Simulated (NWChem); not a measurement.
```csv
,SMILES,formula,geometry optimised at
A,C/C=C(\C)F,C4H7F,PBE0/def2-SVP
B,[CH3][Ga]([CH3])[F],C2H6FGa,PBE-D3(BJ)/def2-SVP
C,[PH2][GaH2],GaPH4,PBE0/def2-SVP
D,FC1=CC[C@H]1F,C4H4F2,B3LYP/6-31G* (spherical d)
```

Q: Rank by lowest singlet excitation energy, lowest first, as NWChem gives it at Hartree-Fock/6-31G*, CIS. Flexible species stand in one conformer each, which need not be the lowest.

A: C (5.27 eV), B (6.88 eV), D (8.14 eV), A (8.39 eV)
